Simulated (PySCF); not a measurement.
Species: Ta(C5H4Me)2H2, C12H16Ta (doublet state).
Structure used (PBE0-D3(BJ)/def2-SVP), in Å, numbered top down from 1:
```xyz
29
C12H16Ta angstrom
Ta    -0.1293   -0.2243   -0.0084
C      0.3814   -0.1871    2.3515
C      1.7731   -0.1467    2.8893
C     -0.4534    0.9377    2.0774
C     -1.7189    0.4620    1.6540
C     -1.6826   -0.9587    1.6712
C     -0.3950   -1.3585    2.1051
H      2.3477   -1.0223    2.5583
H      1.7614   -0.1385    3.9923
H      2.3020    0.7521    2.5445
H     -0.1583    1.9806    2.1786
H     -2.5689    1.0773    1.3611
H     -2.4993   -1.6241    1.3932
H     -0.0474   -2.3824    2.2302
C      0.2537    0.5382   -2.2955
C      1.3439    1.4450   -2.7634
C      0.2859   -0.8823   -2.2960
C     -0.9898   -1.3738   -1.9029
C     -1.8199   -0.2474   -1.6465
C     -1.0515    0.9299   -1.8808
H      1.2760    2.4296   -2.2820
H      1.2737    1.5898   -3.8544
H      2.3327    1.0248   -2.5362
H      1.1476   -1.4903   -2.5631
H     -1.2765   -2.4214   -1.8267
H     -2.8652   -0.2785   -1.3420
H     -1.4017    1.9575   -1.7906
H      1.2198    0.9236    0.0032
H      1.2392   -1.3540    0.0091
```

Computed, not measured: PBE0-D3(BJ)/def2-SVP geometry optimisation, gas phase, def2 core potentials past Kr (PySCF 2.14.0).

Masses are those of the commonest isotopes; rigid-rotor values at the optimised geometry. The values belong to one conformer.

Task: What are A, B and C (MHz)?

Result: Ia = 395.44, Ib = 902.55, Ic = 1025.56 u·Å²; 505379 MHz·u·Å²/I gives A = 1278, B = 559.9, C = 492.8 MHz.

Task: What kind of rotor is it?

Result: An asymmetric top; Ray's κ = -0.829.

Task: What does the inertial defect say?

Result: Not planar: Δ = Ic − Ia − Ib = -272.43 u·Å². For a rigid frame Δ = −2 Σ m c², so Σ m c² = 136.21 u·Å² lies off the ab plane: 34.52 from hydrogen and 101.69 from heavier atoms. The atom farthest from that plane is 2.20 Å away.

Task: Give the other two planar moments, Paa and Pbb, and the rms extents of the mass along the axes.

Result: Paa = Σ m a² = (Ib + Ic − Ia)/2 = 766.33 and Pbb = Σ m b² = (Ia + Ic − Ib)/2 = 259.22 u·Å². With the mass M = 341.07 u, the rms extents √(P/M) along a, b and c are 1.50, 0.87, 0.63 Å.

Task: List the rotational levels J(Ka,Kc) to J = 5 (MHz).

Result: Above 0(0,0):
J = 1: 1(0,1) 1053, 1(1,1) 1771, 1(1,0) 1838
J = 2: 2(0,2) 3154, 2(1,2) 3809, 2(1,1) 4011, 2(2,1) 6165, 2(2,0) 6169
J = 3: 3(0,3) 6294, 3(1,3) 6864, 3(1,2) 7267, 3(2,2) 9323, 3(2,1) 9345, 3(3,1) 13084, 3(3,0) 13084
J = 4: 4(0,4) 10461, 4(1,4) 10932, 4(1,3) 11602, 4(2,3) 13530, 4(2,2) 13597, 4(3,2) 17303, 4(3,1) 17305, 4(4,1) 22557, 4(4,0) 22557
J = 5: 5(0,5) 15640, 5(1,5) 16010, 5(1,4) 17012, 5(2,4) 18784, 5(2,3) 18935, 5(3,3) 22581, 5(3,2) 22586, 5(4,2) 27831, 5(4,1) 27831, 5(5,1) 34587, 5(5,0) 34587
The levels of one J sum to (2J + 1)J(J + 1)(A + B + C)/3.

Task: Which lines would a microwave search look for?

Result: The dipole components are |μa| = 0.05 D, |μb| = 1.74 D, |μc| = 0.96 D. The squared components, which scale the intensities, stand as 0.00 : 1.00 : 0.30 (a : b : c). Some lines, for components of 0.1 D or more:

```tsv
type	branch	J(Ka,Kc)	MHz	lower level (cm⁻¹)
b	R	4(2,2) ← 3(3,1)	512	0.436
c	Q	3(1,3) ← 3(0,3)	570	0.210
b	Q	2(1,1) ← 2(0,2)	857	0.105
b	R	3(1,2) ← 2(2,1)	1102	0.206
b	R	1(1,1) ← 0(0,0)	1771	0.000
c	R	1(1,0) ← 0(0,0)	1838	0.000
b	Q	4(2,2) ← 4(1,3)	1994	0.387
b	R	3(0,3) ← 2(1,2)	2485	0.127
b	Q	4(2,3) ← 4(1,4)	2598	0.365
c	Q	4(3,2) ← 4(2,2)	3707	0.454
b	Q	4(3,2) ← 4(2,3)	3773	0.451
b	R	4(1,4) ← 3(0,3)	4638	0.210
c	Q	4(4,1) ← 4(3,1)	5253	0.577
b	Q	4(4,0) ← 4(3,1)	5253	0.577
c	R	4(1,3) ← 3(0,3)	5308	0.210
b	R	3(2,1) ← 2(1,2)	5536	0.127
b	R	4(2,3) ← 3(1,2)	6264	0.242
c	R	4(2,3) ← 3(1,3)	6667	0.229
b	R	4(2,2) ← 3(1,3)	6733	0.229
b	R	3(3,0) ← 2(2,1)	6919	0.206
c	R	4(4,1) ← 3(3,1)	9473	0.436
```

Task: Estimate the classical rotational partition function at 10 K, 25 K and 298.15 K.

Result: Point group C1, symmetry number σ = 1; q = (√π/σ)·√((kT/h)³/(ABC)), k/h = 20836.6 MHz/K: 8980 at 10 K, 35500 at 25 K, 1460000 at 298.15 K.

For this open shell read J as N, the rotation without spin; fine and hyperfine splittings come on top. Not checked by PBE0-D3(BJ)/def2-SVP frequencies. ⟨S²⟩ = 0.754 (exact for a doublet: 0.75). Constants of a rigid frame at the computed geometry: no zero-point averaging, no centrifugal distortion. A rigid rotor knows nothing of internal rotation, which can split or shift real lines.

Time and hardware: the PBE0-D3(BJ)/def2-SVP geometry optimisation behind this (29 atoms in its input) took 2 h (wall time) on one thread of Arm Neoverse N1, with a peak memory of 2.2 GiB. The host was shared, so the time is rough.
